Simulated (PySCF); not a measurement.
A compound of formula C20H19OP has these computed shifts in ppm, with the number of atoms in brackets (GIAO PBE0/pcSseg-1, IEF-PCM chloroform, PySCF SCF with an in-house response code, fitting set def2-universal-JFIT up to Ne and JKFIT beyond, grid level 2, non-relativistic, geometry: PBE0-D3(BJ)/def2-SVP; 13C, 1H against isolated TMS; 17O against isolated H2O).

1H: 7.87 (2), 7.70 (1), 7.70 (1), 7.69 (1), 7.65 (2), 7.59 (1), 7.48 (1), 7.22 (1), 6.14 (1), 2.97 (1), 2.10 (1), 2.07 (1), 2.05 (1), 1.60 (1), 1.52 (1), 1.32 (1), 0.94 (1)
13C: 153.6 (1), 148.5 (1), 143.2 (1), 142.0 (1), 141.5 (1), 139.9 (1), 138.4 (1), 138.0 (2), 138.0 (1), 136.1 (1), 135.8 (1), 134.9 (2), 134.9 (1), 130.4 (1), 29.7 (1), 29.3 (1), 24.5 (1), 24.2 (1)
17O: 70.9 (1)

(1) Which structure gave them?

Results:

(1) O=[P@@]1(c2ccccc2)C(C2=CCCCC2)=Cc2ccccc21 (2-(cyclohex-1-en-1-yl)-1-phenylphosphindole 1-oxide). Other isomers were not compared.

Run time: the PBE0/pcSseg-1 NMR shielding run behind this (41 atoms in its input) took 67 s on 4 threads of Arm Neoverse N1, with a peak memory of 2.7 GiB. The host was shared with other jobs, which can slow a run.
